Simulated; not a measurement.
A set of 12 reactions (substitution), with CCSD(T)/CBS values in kJ/mol:

```tsv
reaction	ΔE
`CC1C=CCC1` + `C[Si]O` → `CO[Si]C` + `C1=CCCC1`	61.6
`[CH3][SnH]([CH3])[SiH3]` + `[OH][Zr]([OH])([OH])[SH]` → `C[O][Zr]([OH])([OH])[SH]` + `[CH3][SnH2][SiH3]`	75.5
`[CH3][GeH2][CH](F)F` + `[CH3][Zr]([NH2])([OH])[OH]` → `C[O][Zr]([CH3])([NH2])[OH]` + `F[CH](F)[GeH3]`	83.0
`C[Te]C(C)=N` + `N#CC[SeH]` → `C[Se]CC#N` + `C[Te]C=N`	17.3
`OC[SiH2][TeH]` + `PS` → `OCSP` + `[SiH3][TeH]`	16.1
`CB(F)F` + CH₃SH → `CSC` + `FBF`	56.4
`C[CH2][Sn][Br]` + `O[SiH](O)N[SiH2]F` → `CN([SiH2]F)[SiH](O)O` + `[CH3][Sn][Br]`	34.8
`CC(C)(Cl)Cl` + `O[CH2][ZnH]` → `CO[CH2][ZnH]` + `CC(Cl)Cl`	46.3
`C[CH2][Al]([CH3])[F]` + `C[O][Mg][OH]` → `C[O][Mg][O]C` + `[CH3][Al]([CH3])[F]`	40.8
`C=[C]([AlH2])C(C)=N` + H–F → `CC(=N)F` + `C=[CH][AlH2]`	23.4
`BN(C)C=C` + `NBCl` → `CNBCl` + `BNC=C`	10.5
`CNC=O` + `[BH2][AlH][OH]` → `[BH2][AlH][O]C` + `NC=O`	42.5
```

Computed with an electronic-structure code on PBE0-D4/def2-TZVP structures; ΔE is electronic, products minus reactants. CCSD(T)/CBS is the MP2 limit (def2-TZVPP, def2-QZVPP) plus CCSD(T) − MP2 in def2-TZVPP, frozen cores. This one scheme is used for every species. DFT in def2-TZVPP. B3LYP here is the variant with VWN-RPA as its local correlation; programs differ in this. Elements past krypton have def2 core potentials. For Br, Ge, Mg, Se, Sn, Te, Zr outer-core shells are correlated without core-valence functions, which leaves a few kJ/mol of doubt a bond. Scalar relativity is left out up to krypton. Each species was taken in one conformer, which may not be the lowest.

**Question.** Give the mean, mean absolute and largest difference (level minus CCSD(T)/CBS, kJ/mol) for: r2SCAN-D4, PBE0-D4, B3LYP-D4, ωB97M-V, B2PLYP, PBE, r2SCAN, B3LYP, HF/def2-TZVPP, SCS-MP2/def2-TZVPP, CCSD(T)/def2-TZVPP, HF/def2-QZVPP, MP2/def2-QZVPP, CCSD/CBS(def2). (Estimate.)

**Answer.** The calculation gave: 
```json
{"level": "r2SCAN-D4", "mean": "-4.7", "mean absolute": "5.8", "largest": "-20.5"}
{"level": "PBE0-D4", "mean": "-4.1", "mean absolute": "4.6", "largest": "-11.0"}
{"level": "B3LYP-D4", "mean": "-7.1", "mean absolute": "7.2", "largest": "-15.2"}
{"level": "ωB97M-V", "mean": "-3.8", "mean absolute": "4.5", "largest": "-17.3"}
{"level": "B2PLYP", "mean": "-6.1", "mean absolute": "6.3", "largest": "-18.6"}
{"level": "PBE", "mean": "-7.2", "mean absolute": "7.6", "largest": "-23.5"}
{"level": "r2SCAN", "mean": "-5.2", "mean absolute": "6.3", "largest": "-23.5"}
{"level": "B3LYP", "mean": "-9.9", "mean absolute": "10.5", "largest": "-30.9"}
{"level": "HF/def2-TZVPP", "mean": "-12.8", "mean absolute": "13.5", "largest": "-38.8"}
{"level": "SCS-MP2/def2-TZVPP", "mean": "-2.5", "mean absolute": "2.5", "largest": "-6.3"}
{"level": "CCSD(T)/def2-TZVPP", "mean": "-2.3", "mean absolute": "2.7", "largest": "-7.7"}
{"level": "HF/def2-QZVPP", "mean": "-13.1", "mean absolute": "13.7", "largest": "-38.6"}
{"level": "MP2/def2-QZVPP", "mean": "3.2", "mean absolute": "4.0", "largest": "9.4"}
{"level": "CCSD/CBS(def2)", "mean": "-0.8", "mean absolute": "1.6", "largest": "-4.8"}
```

The largest T1 diagnostic in the set is 0.017, for `[OH][Zr]([OH])([OH])[SH]` (customary mark 0.02).

CCSD(T)/CBS is a level of theory with its own doubt, and the functionals carry their triple-zeta basis error, so these figures describe this set and don't rank the functionals.

Wall-clock times of runs on species here (2 to 16 atoms): PBE0-D4/def2-TZVPP single point (48 runs), 0.15 to 19 s each on 2 to 4 threads, plus one NVIDIA H100 GPU for 6 of the runs; r2SCAN-D4/def2-TZVPP single point (48 runs), 0.5 to 23 s each on 2 to 4 threads, plus one NVIDIA H100 GPU for 6 of the runs; wB97M-V/def2-TZVPP single point (48 runs), 0.55 to 51 s each on 2 to 4 threads, plus one NVIDIA H100 GPU for 6 of the runs; CCSD(T)/def2-QZVPP single point (6 runs), 0.75 to 47 s each on 2 to 4 threads, plus one NVIDIA H100 GPU for 2 of the runs; PBE0-D4/def2-TZVP relaxation (48 runs), 0.76 s to 3.4 min each on 2 to 4 threads, plus one NVIDIA H100 GPU for 7 of the runs; PBE0-D4/def2-TZVP vibrational analysis (39 runs), 1.2 s to 4.5 min each on 2 to 4 threads, plus one NVIDIA H100 GPU for 4 of the runs. They ran on various AMD EPYC, Arm Neoverse and Intel Xeon processors (where recorded). Some hosts and some GPUs were shared with other jobs. The program was a development build.
